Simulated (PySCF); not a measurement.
A GIAO shielding run with PySCF (density fitting, scalar relativity only through the core potential, gas phase) on trans-RuH2(CO)4 (SMILES [H][Ru]([H])(<-[C-]#[O+])(<-[C-]#[O+])(<-[C-]#[O+])<-[C-]#[O+]):

```
$ OMP_NUM_THREADS=1 python probes_run.py task.json out

{"job": {"kind": "nmr", "xc": "wB97X-D", "basis": {"default": "pcSseg-1", "Ru": "def2-TZVP"}, "pop": false}, "charge": 0, "multiplicity": 1}
Ru     0.008512    -0.007022     0.002925
H      0.028607    -0.004937     1.669475
H     -0.011711    -0.007618    -1.663520
C      1.942672    -0.020021    -0.036262
O      3.079534    -0.028944    -0.064332
C     -1.926410     0.003555     0.009243
O     -3.063532     0.008104     0.007242
C      0.021117     1.927589     0.016322
O      0.029984     3.064734     0.028130
C     -0.002439    -1.941947     0.022208
O     -0.008294    -3.078993     0.039460
```

Hardware: 1 thread of an Intel Xeon, shared host.

**Question.** How large is the calculation?

**Answer.** 74 electrons, 186 basis functions and 1011 auxiliary functions.

**Question.** How long does it take, and how much memory does it need?

**Answer.** 83 s of wall time, with 15 SCF cycles and 7 response iterations; peak memory 1.1 GiB. Times on a shared host scatter by some tens of per cent.

**Question.** And these other runs on the same molecule and hardware: GIAO shielding at PBE0/pcSseg-1 (def2-TZVP on Ru)?

**Answer.** PBE0/pcSseg-1 (def2-TZVP on Ru): 186 functions, 90 s.
